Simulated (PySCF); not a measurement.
[Pb(CCH)3]+ at several levels of theory

Computed with PySCF 2.14.0 (density fitting, no spin-orbit coupling) at the geometry relaxed with B3LYP:

```xyz
10
[Pb(CCH)3]+ (singlet)
Pb    0.0000    0.0000   -0.7636
C     2.0922    0.0000   -0.7632
C     3.3093    0.0000   -0.7633
H     4.3894    0.0001   -0.7639
C    -1.0461    1.8119   -0.7632
C    -1.6547    2.8659   -0.7633
H    -2.1947    3.8013   -0.7639
C    -1.0461   -1.8119   -0.7632
C    -1.6546   -2.8659   -0.7633
H    -2.1946   -3.8013   -0.7639
```

| level | basis | state | HOMO (eV) | gap (eV) | charge on Pb1 (e) | dipole about the centre of mass (D) | largest force component (eV/Å) |
| --- | --- | --- | --- | --- | --- | --- | --- |
| B3LYP | Pb def2-SVP with ECP60, C def2-SVP, H def2-SVP | singlet | -12.80 | 4.52 | 0.87 | 0.00 | 0.02 |
| r2SCAN | the same | singlet | -12.13 | 3.47 | 0.97 | 0.00 | 0.42 |
| B3LYP | Pb def2-TZVP with ECP60, C def2-TZVP, H def2-TZVP | singlet | -12.84 | 4.53 | 1.47 | 0.00 | 0.93 |
| B3LYP | Pb x2c-SVPall, C x2c-SVPall, H x2c-SVPall | singlet | -12.81 | 4.51 | 1.08 | 0.00 | 0.19 |

Charges are Mulliken's, which hang on the basis. The relaxation used the grid (50, 194), these runs (75, 302) or, all-electron (x2c bases, spin-free X2C Hamiltonian), (99, 590).

A further run in the first row's basis gives HOMO (eV) -11.85, gap (eV) 3.23, charge on Pb1 (e) 0.93, dipole about the centre of mass (D) 0.00, largest force component (eV/Å) 0.66. Which level was it?
A. M06-L
B. TPSS
C. CAM-B3LYP

B. The others give HOMO -14.42 eV (CAM-B3LYP); -12.07 eV (M06-L).

In the first row's basis the gap widens with exact exchange: 3.2 to 3.5 eV for TPSS, r2SCAN, M06-L (none); 4.5 eV for B3LYP (a fixed share); 7.2 eV for CAM-B3LYP (rising or full at long range).

Timing: 7 timed runs behind this (inputs of 10 atoms) took 16 to 76 s of wall time each (median 20 s), on 2 threads of Arm Neoverse N1. The hosts were shared, so the times are rough.
